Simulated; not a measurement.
`[SiH3]B1OCO1` + `CC1N[SiH2]1` → `CC1[SiH2]N1[SiH3]` + `B1OCO1`  (cleavage of the Si–B bond)

Isolated molecules relaxed with PBE0-D4/def2-TZVP; ΔE leaves out vibrations. CCSD(T)/CBS is the MP2 limit (def2-TZVPP, def2-QZVPP) plus CCSD(T) − MP2 in def2-TZVPP, frozen cores. DFT in def2-TZVPP. B3LYP here is the variant with VWN-RPA as its local correlation; programs differ in this.

`[SiH3]B1OCO1`:

Cartesian coordinates in Å:
```
Si 1.653 0.286 0.945
B -0.086 -0.010 -0.031
O -0.838 -1.159 -0.231
C -1.695 -0.292 -0.965
O -0.899 0.865 -0.736
H 2.791 0.110 0.003
H 1.707 1.663 1.501
H 1.799 -0.695 2.053
H -2.687 -0.210 -0.514
H -1.746 -0.558 -2.024
```

`CC1N[SiH2]1`:

```xyz
11

C    -0.121    1.511   -0.118
C    -0.045    0.130    0.471
N    -0.955   -0.882   -0.147
Si    0.697   -1.358   -0.309
H    -0.103    1.473   -1.209
H    -1.048    2.012    0.180
H     0.720    2.124    0.217
H    -0.026    0.122    1.563
H    -1.618   -1.324    0.473
H     1.262   -2.413    0.564
H     1.238   -1.394   -1.685
```

`CC1[SiH2]N1[SiH3]`:

```xyz
14

C     1.025   -0.964   -1.306
C     0.802   -0.409    0.075
Si    1.041    1.347    0.555
N    -0.391    0.478    0.247
Si   -1.997    0.071    0.665
H     0.958   -0.181   -2.063
H     2.012   -1.428   -1.378
H     0.277   -1.727   -1.549
H     0.910   -1.154    0.868
H     1.377    1.729    1.947
H     1.447    2.376   -0.430
H    -2.653   -0.703   -0.425
H    -2.060   -0.768    1.898
H    -2.748    1.332    0.897
```

`B1OCO1`:

Cartesian coordinates in Å:
```
B -0.707 -0.650 -0.462
O -0.878 0.356 0.470
C 0.536 0.493 0.350
O 0.663 -0.554 -0.610
H -1.494 -1.373 -0.975
H 1.055 0.263 1.283
H 0.825 1.464 -0.056
```

CCSD(T)/CBS gives -85.5 kJ/mol.

Task: Another level gave -86.0 kJ/mol. Which?
A. SCS-MP2/def2-TZVPP
B. B3LYP/def2-TZVPP
C. ωB97M-V/def2-TZVPP
D. PBE/def2-TZVPP

Result: C. ωB97M-V -86.0, PBE -62.3, B3LYP -79.4, SCS-MP2/def2-TZVPP -94.0 kJ/mol.

Largest T1 diagnostic among the species: 0.015.

In def2-TZVPP, CCSD(T) changes the Hartree–Fock value by +17.6 kJ/mol (the triples alone add +2.3 kJ/mol) and MP2 changes it by +6.8 kJ/mol. The D4 term adds −6.6 kJ/mol with B3LYP and −3.7 kJ/mol with PBE0; it sums over pairs of atoms, weighted by their polarisabilities, and B3LYP, whose exchange is more repulsive, gets the larger term.

CCSD(T)/CBS has its own doubt, a few kJ/mol and more with outer-core shells, so smaller differences from it don't rank the levels.

Wall-clock times of runs on species here (7 to 14 atoms): PBE0-D4/def2-TZVPP single point (4 runs), 1.8 to 4.2 s each on 2 to 4 threads; wB97M-V/def2-TZVPP single point (4 runs), 6.5 to 17 s each on 2 to 4 threads; B97M-V/def2-TZVPP single point (2 runs), 6.5 to 15 s each on 2 threads; PBE0-D4/def2-TZVP relaxation (4 runs), 13 to 48 s each on 2 to 4 threads; PBE0-D4/def2-TZVP vibrational analysis (2 runs), 21 s to 3.3 min each on 2 threads; CCSD(T)/def2-TZVPP single point (4 runs), 7.5 s to 11 min each on 2 to 4 threads. They ran on Arm Neoverse V1 or Arm Neoverse V2. The hosts were shared, so the times are rough. The program was a development build.
